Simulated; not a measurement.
PBE against PBE0 for TiCl4, multiplicity 1. Each level is taken at its own relaxed geometries (where no basis is named, def2-TZVP; DFT functionals carry a dispersion term only where D3 is named).

The structure compared is the lowest at PBE0 among those that both levels reach and that pass the checks made (modes over 15 cm⁻¹, clear bonding, no singlet with degenerate open orbitals and, where defined, T1 under 0.022 for singlets or 0.03 for open shells and <S²> within 0.1 of the pure value). Its geometry at PBE0:

```xyz
5

Ti     0.0000     0.0000     0.0000
Cl     1.6787    -0.5972    -1.2267
Cl     0.6981     0.4912     1.9877
Cl    -0.9543     1.7316    -0.8776
Cl    -1.4224    -1.6256     0.1165
```
Charge 0, spin multiplicity 1.

| quantity | PBE | PBE0 | PBE − PBE0 |
|---|---|---|---|
| mean Cl–Ti bond (Å) | 2.182 | 2.163 | +0.019 |
| highest mode (cm⁻¹) | 488 | 510 | -21 |
| harmonic zero-point energy (kcal/mol) | 3.50 | 3.65 | -0.15 |

The ab initio and DFT runs are restricted. Only some starts were tried; other isomers or loose complexes may lie lower. Modes are matched by rank, not by symmetry. 

PBE0 is itself an approximate functional, so these are differences between two approximations. Differences are taken before rounding.
Like structures have the same bonds, angles within 12° and torsions within 30°; open shells and d-metal species must also agree within 0.045 Å and 12 % in the top mode, and such a diatomic may not be both longer by over 0.015 Å and stiffer by over 3 % at one level, to screen out the grossest mismatches of electronic state.
Bonds are judged by distance (1.2 times the sum of covalent radii, 1.32 for bridging hydrogen, 1.5 where pieces are held stiffly; atoms across a flat four-ring of two O, N, S or halogen bridges, and doubly bridged s-block atoms, are not joined).
